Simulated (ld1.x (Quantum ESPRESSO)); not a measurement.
Results of a calculation; reference values are marked as such.
## Hardness and transferability of assorted potentials

Generated with ld1.x 7.5 (TM, RRKJ, ultrasoft, PAW), atompaw 4.2 or ONCVPSP 4.0.1. The cutoff is in Ry: for ld1.x and atompaw files where the sum of valence levels is converged to 10 mRy in a Bessel basis, for ONCV files where the hardest occupied wave has 1 mHa per electron of residual kinetic energy. The error is the largest all-electron minus pseudo excitation energy over each file’s own four to seven test configurations (ionisations up to +4, promotions, holes and added fractions of an electron), all of which were solved. The labels leave out finer settings (local radius, basis sizes, second energies), which also bear on the numbers. Spin-polarised tests are not counted. The rows are a selection from randomly drawn settings: files with unsolved tests, undetermined cutoffs or missed reference levels are left out.

A true bound ghost makes a file unfit for plane-wave use even where its test errors are small: the radial tests pick states by their node count and pass the ghost by.

| element | potential | cutoff (Ry) | largest error (meV) | bound ghosts |
| --- | --- | --- | --- | --- |
| Si | PAW, PBE, scalar-relativistic, rc 1.95/2.15/2.40 (spd), local smoothed, core correction yes, reference 3s2 3p0 | 6 | -21 | none |
| Ti | TM, PBEsol, scalar-relativistic, rc 3.00/2.65/1.80 (spd), local s, core correction no, reference 3d2 4s2 4p0 | 60 | +120 | none |
| Cu | ultrasoft, LDA (PZ), scalar-relativistic, rc 2.35/1.65/1.35 (spd), local smoothed, core correction yes, reference 3p6 3d10 4s1 4p0 | 60 | -39 | none |
| Ga | TM semilocal, LDA (PZ), scalar-relativistic, rc 1.50/1.65/1.50 (spd), local s, core correction yes, reference 4s2 4p1 | 30 | -180 | none |
| In | ultrasoft, PBE, scalar-relativistic, rc 2.35/2.85 (sp), local smoothed, core correction no, reference 5s2 5p1 | 6 | +135 | none |
| Ra | TM, LDA (PZ), scalar-relativistic, rc 3.25/4.05/4.20 (spd), local smoothed, core correction yes, reference 6d0 7s2 7p0 | 6 | +273 | s |

**Question.** Fill in the row for Br: RRKJ, LDA (PZ), scalar-relativistic, rc 1.30/1.55/1.30 (spd), local smoothed, core correction no, reference 4s1.5 4p5.5.

**Answer.** cutoff 50 Ry, largest error +57 meV, bound ghosts: s.

Run times: 7 timed runs behind this took 1.4 to 3.2 s of wall time each (median 1.7 s), on one thread (processor not recorded).
